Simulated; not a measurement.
Reactions of `[GaH2][CH2][GeH3]`.

Isolated molecules relaxed with PBE0-D4/def2-TZVP; ΔE leaves out vibrations. CCSD(T)/CBS is the MP2 limit (def2-TZVPP, def2-QZVPP) plus CCSD(T) − MP2 in def2-TZVPP, frozen cores. This one scheme is used for every species. DFT in def2-TZVPP. Elements past krypton have def2 core potentials. For Ga, Ge, I outer-core shells are correlated without core-valence functions, which leaves a few kJ/mol of doubt a bond. Scalar relativity is left out up to krypton. One conformer a species, not always the lowest. Close contacts that the SMILES don't draw, and that count in the energies: Ga···I 3.02 Å in `FC(I)[CH2][GaH2]`.

| reaction | PBE0-D4 (kcal/mol) | ωB97M-V (kcal/mol) | CCSD/CBS(def2) (kcal/mol) | CCSD(T)/CBS(def2) (kcal/mol) |
| --- | --- | --- | --- | --- |
| `[GaH2][CH2][GeH3]` + `OB1O[SiH2]1` → `[GeH3][B]1O[SiH2]1` + `O[CH2][GaH2]` | 55.1 | 56.1 | 56.4 | 56.3 |
| `[GaH2][CH2][GeH3]` + `BS` → `B[S][GeH3]` + `[CH3][GaH2]` | -11.4 | -11.1 | -9.9 | -9.9 |
| `[GaH2][CH2][GeH3]` + CH₃OH → `CO[CH2][GaH2]` + GeH₄ | 21.7 | 21.0 | 23.4 | 23.5 |
| `[GaH2][CH2][GeH3]` + `FC(I)O[SiH3]` → `[SiH3][O][GeH3]` + `FC(I)[CH2][GaH2]` | -15.5 | -16.3 | -17.5 | -17.7 |
| `[GaH2][CH2][GeH3]` + CH₃NH₂ → `C[NH][GeH3]` + `[CH3][GaH2]` | -0.1 | -1.0 | -0.1 | 0.0 |
| `[GaH2][CH2][GeH3]` + `[SiH3]S` → `[SiH3]S[CH2][GeH3]` + `[GaH3]` | 13.4 | 13.4 | 15.2 | 15.0 |
| `[GaH2][CH2][GeH3]` + `BO` → `BO[CH2][GeH3]` + `[GaH3]` | 24.7 | 24.0 | 26.6 | 26.9 |
| `[GaH2][CH2][GeH3]` + H₂ → `[GaH3]` + `[CH3][GeH3]` | -5.3 | -5.8 | -4.4 | -3.1 |
| `[GaH2][CH2][GeH3]` + `F[SiH2][GeH2][SiH3]` → `[SiH3][GeH2][GaH2]` + `F[SiH2][CH2][GeH3]` | -10.6 | -11.3 | -10.5 | -10.3 |
| `[GaH2][CH2][GeH3]` + `OBF` → `FB[O][GeH3]` + `[CH3][GaH2]` | -5.9 | -7.6 | -6.5 | -6.1 |

Largest T1 diagnostic: 0.015, for `[GeH3][B]1O[SiH2]1`.

Wall-clock times of runs on species here (2 to 12 atoms): PBE0-D4/def2-TZVPP single point (27 runs), 0.05 to 7.5 s each on 2 to 4 threads; PBE0-D4/def2-TZVP vibrational analysis (24 runs), 0.15 s to 3.5 min each on 2 to 4 threads, plus one NVIDIA H100 GPU for 2 of the runs. They ran on various AMD EPYC, Arm Neoverse and Intel Xeon processors (where recorded). Some hosts and some GPUs were shared, and the program was a development build.
